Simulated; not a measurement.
Breaking the Ga1–F4 bond in FGaH4O (SMILES O.[F][GaH2]) (multiplicity 1 held, fragments rigid). Energies count from the point at 1.816 Å.
Geometry at that point (charge 0, multiplicity 1):
| atom | x (Å) | y (Å) | z (Å) |
|---|---|---|---|
| Ga | 0.3546 | -0.4193 | -0.0457 |
| H | 0.6278 | -1.1926 | 1.2783 |
| H | 1.2666 | -0.1870 | -1.2956 |
| F | -1.4140 | -0.2832 | -0.4327 |
| O | 0.0384 | 1.6280 | 0.6115 |
| H | -0.9085 | 1.5997 | 0.3859 |
| H | 0.4416 | 2.3020 | 0.0500 |

R- and RO- levels are restricted; in cc, def2 and unpolarised 6-31G sets they are followed outwards from rest. Unrestricted levels (U-) break spin symmetry where that is lower. Active spaces are followed from a long bond inwards. Curves can end on different states.

Frozen-core correlation. Filled d and f shells under p-block atoms count as core.

Run with an electronic-structure code (Gaussian orbitals). Each number belongs to the level named beside it.

| level | energy at R = 5.810 Å (kJ/mol) |
|---|---|
| R-HF/cc-pVDZ | 774.0 |
| U-MP2/cc-pVDZ | [?] |
| R-SCS-MP2/cc-pVDZ | 761.5 |
| U-SCS-MP2/cc-pVDZ | 581.0 |
| U-CCSD/cc-pVDZ | 559.7 |
| CASSCF(6,4)/cc-pVDZ | [?] |
| FIC-NEVPT4(SD) on CASSCF(6,4)/cc-pVDZ | 571.8 |
| FIC-MRCISD on CASSCF(6,4)/cc-pVDZ | 553.0 |
| FIC-MRCISD+Q on CASSCF(6,4)/cc-pVDZ | 561.8 |

Task: Some entries are withheld; supply them.

Result: 
- U-MP2/cc-pVDZ, energy at R = 5.810 Å (kJ/mol): 593.2
- CASSCF(6,4)/cc-pVDZ, energy at R = 5.810 Å (kJ/mol): 492.0

Doubts at one or more of the structures used: a restricted determinant that unrestricted orbitals would lower (R-HF/cc-pVDZ, R-SCS-MP2/cc-pVDZ); a spin-contaminated determinant (U-MP2/cc-pVDZ, U-SCS-MP2/cc-pVDZ, U-CCSD/cc-pVDZ); active orbitals that take no part (CASSCF(6,4)/cc-pVDZ, FIC-NEVPT4(SD) on CASSCF(6,4)/cc-pVDZ, FIC-MRCISD on CASSCF(6,4)/cc-pVDZ, FIC-MRCISD+Q on CASSCF(6,4)/cc-pVDZ).

The program is a first-principles code.
